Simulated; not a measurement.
Isolated molecules relaxed with PBE0-D4/def2-TZVP; ΔE leaves out vibrations. CCSD(T)/CBS is the MP2 limit (def2-TZVPP, def2-QZVPP) plus CCSD(T) − MP2 in def2-TZVPP, frozen cores. Functionals use def2-TZVPP. B3LYP here is the variant with VWN-RPA as its local correlation; programs differ in this. Each species was taken in one conformer, which may not be the lowest.

Reaction (isomerisation): `C=C(Cl)[SiH2]C` → `C[Si]1(Cl)CC1`

`C=C(Cl)[SiH2]C`:

```xyz
12

C    -0.777   -0.015    2.122
C    -0.863    0.221    0.820
Cl   -2.419    0.177    0.032
Si    0.574    0.608   -0.319
C     0.676   -0.642   -1.699
H    -1.643   -0.237    2.736
H     0.194    0.013    2.606
H     0.374    1.975   -0.870
H     1.800    0.594    0.525
H     0.843   -1.645   -1.302
H    -0.254   -0.650   -2.273
H     1.495   -0.399   -2.379
```

`C[Si]1(Cl)CC1`:

Cartesian coordinates in Å:
```
C -0.889 -1.650 0.169
Si -0.290 -0.040 -0.521
Cl -1.050 0.302 -2.396
C 1.339 0.686 -0.125
C 0.102 1.417 0.510
H -0.585 -2.483 -0.468
H -1.978 -1.657 0.249
H -0.465 -1.798 1.164
H 2.008 0.191 0.573
H 1.877 1.253 -0.878
H 0.022 1.363 1.592
H -0.090 2.417 0.132
```

Q: Is it downhill or uphill in electronic energy at CCSD(T)/CBS, and by how much? (An estimate is asked.)

A: Computed: Downhill: ΔE = -113.7 kJ/mol.

Q: What do these levels give: r2SCAN-D4, B3LYP-D4, B2PLYP, PBE, MP2/def2-TZVPP, CCSD(T)/def2-TZVPP? (Estimate.)

A: the program gave: r2SCAN-D4 -125.0, B3LYP-D4 -103.7, B2PLYP -110.2, PBE -119.8, MP2/def2-TZVPP -124.5, CCSD(T)/def2-TZVPP -111.1 kJ/mol.

Largest T1 diagnostic among the species: 0.011.

In def2-TZVPP, CCSD(T) changes the Hartree–Fock value by −13.5 kJ/mol (the triples alone add +1.7 kJ/mol) and MP2 changes it by −26.9 kJ/mol. From PBE to PBE0 (25 % exact exchange), in def2-TZVPP and without D4, ΔE moves by −9.6 kJ/mol.

Wall-clock times of runs on species here (12 atoms): PBE0-D4/def2-TZVPP single point (2 runs), 3 to 3.9 s each; r2SCAN-D4/def2-TZVPP single point (2 runs), 4.5 to 6 s each; B3LYP-D4/def2-TZVPP single point (2 runs), 4.6 to 6 s each; PBE0-D4/def2-TZVP relaxation (2 runs), 18 to 37 s each; CCSD(T)/def2-TZVPP single point (2 runs), 2.6 to 3.4 min each; PBE0-D4/def2-TZVP vibrational analysis, 3.2 min. They ran on 4 threads of Arm Neoverse V2. The hosts were shared with other jobs. The program was a development build.
